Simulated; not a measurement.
Reactions of `N#C[O][InH][F]`.

Calculated with an electronic-structure code (gas phase, PBE0-D4/def2-TZVP geometries, no zero-point term in ΔE). CBS: MP2 limit from def2 TZ/QZ plus the TZ coupled-cluster correction, frozen cores. This one scheme is used for every species. DFT in def2-TZVPP. Elements past krypton have def2 core potentials. For Ge, In outer-core shells are correlated without core-valence functions, which leaves a few kJ/mol of doubt a bond. Scalar relativity is left out up to krypton. One conformer a species, not always the lowest.

```
                                                         reaction  r2SCAN-D4 (kJ/mol)  CCSD/CBS(def2) (kJ/mol)  MP2/CBS(def2) (kJ/mol)  CCSD(T)/CBS(def2) (kJ/mol)
                  `N#C[O][InH][F]` + H–F → `[F][InH][F]` + `N#CO`                   3                        9                      14                          10
     `N#C[O][InH][F]` + fluoromethane → `F[CH2][InH][F]` + `N#CO`                 100                      102                     104                         102
`N#C[O][InH][F]` + `[SH][GeH3]` → `N#C[S][GeH3]` + `[OH][InH][F]`                 -13                      -20                     -34                         -24
       `N#C[O][InH][F]` + silanol → `N#CO[SiH3]` + `[OH][InH][F]`                  35                       31                      28                          30
                 `N#C[O][InH][F]` + H₂O → `[OH][InH][F]` + `N#CO`                  40                       40                      40                          40
```

Largest T1 diagnostic: 0.017, for `N#C[O][InH][F]`.

Wall times of runs on species here (2 to 7 atoms): PBE0-D4/def2-TZVPP single point (12 runs), 0.15 to 3.5 s each; r2SCAN-D4/def2-TZVPP single point (12 runs), 0.45 to 6.5 s each; PBE0-D4/def2-TZVP relaxation (12 runs), 0.76 to 42 s each; PBE0-D4/def2-TZVP vibrational analysis (11 runs), 0.8 s to 2.2 min each. They ran on 2 threads of various AMD EPYC and Arm Neoverse processors (where recorded). Some hosts were shared, and the program was a development build.
